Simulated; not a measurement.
Input (RI-MP2/cc-pVTZ):
A basis named .json is the Basis Set Exchange file of that set.

Input:
```yaml
crystal:
  periodic: [false, false, false]
  atoms:
    - {symbol: Se, position_ang: [0.03251397, -0.01627169, 0.34068713]}
    - {symbol: Br, position_ang: [1.12402019, -2.26001461, -0.38257515]}
    - {symbol: Br, position_ang: [-1.15560518, 2.27582139, 0.05162194]}
basis:
  gaussian:
    orbitals: cc-pVTZ
    fitting: {mean_field: def2-universal-jkfit, correlation: cc-pVTZ-RIFIT.json}
total_charge: -1
magnetization: {spin_polarized: true, initial_magnetization: 1}
correlation: {method: mp2, electrons: outside_noble_gas}
```

End of the output:

```
integrals: 0.11 GiB planned
798 factors; integrals over basis functions are off by at most 2.7e-1 eV
498 factors; integrals over basis functions are off by at most 1.3e2 eV
mean field: 0.89 GiB planned
mean field evaluation 1: about -205306.3381 eV, gradient 1.1e1 eV
mean field evaluation 2: about -205307.1053 eV, gradient 5.9e0 eV
mean field evaluation 4: about -205307.3588 eV, gradient 7.7e-1 eV
mean field evaluation 8: about -205307.3783 eV, gradient 9.4e-6 eV
mean field evaluation 16: about -205307.2346 eV, gradient 1.8e0 eV
mean field evaluation 32: about -205307.1494 eV, gradient 4.6e-5 eV
mean field -205307.37833989 eV, -7544.9069916516 hartree, gradient 9.4e-6 eV, S^2 0.762923; 6 other end points of the search recorded, 0 dependent functions left out
42 core orbitals not correlated
reference -205307.37833989 eV, -7544.9069916516 hartree; 11, 10 occupied and 76, 77 virtual orbitals, 498 factors
second order -12.75479771 eV of doubles, -0.00000000 eV of singles
Total energy: -205320.13313759 eV, -7545.3757218218 hartree
```
